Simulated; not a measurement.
Basis-set extrapolation for `C[Si](C)(C)[Al]([F])[Cl]` (PBE0-D4/def2-TZVP geometry, frozen core, the Gaussian-basis code of the program). Multiplicity 1, RHF reference.

```tsv
	def2-TZVPP	def2-QZVPP
HF	-1208.950425	-1208.989608
MP2 correlation	-1.166125	-1.259238
CCSD(T) correlation	-1.283435	not run
```

Energies in hartree. Use E(X) = E(∞) + A·exp(−7.88·√X) for Hartree–Fock and E(X) = E(∞) + B·X^(−2.97) for correlation, with X = 3 and 4, and add CCSD(T) minus MP2 of the smaller set to the MP2 limit.

Question: What is the CCSD(T) energy at the basis-set limit?

Answer: HF limit: -1208.989608 + (-0.039183) × 0.13774 = -1208.99501. MP2 limit: -1.259238 + (-0.093113) × 0.74074 = -1.32821. Higher-order term: -1.283435 − (-1.166125) = -0.11731. Total: -1210.44053 hartree, 5.62 eV below CCSD(T)/def2-TZVPP.

Wall times of runs on this molecule (16 atoms): PBE0-D4/def2-TZVPP single point, 3.9 s; PBE0-D4/def2-TZVP vibrational analysis, 2.3 min. They ran on one NVIDIA H100 GPU, with 2 threads (processor not recorded). Some GPUs were shared, and the program was a development build.
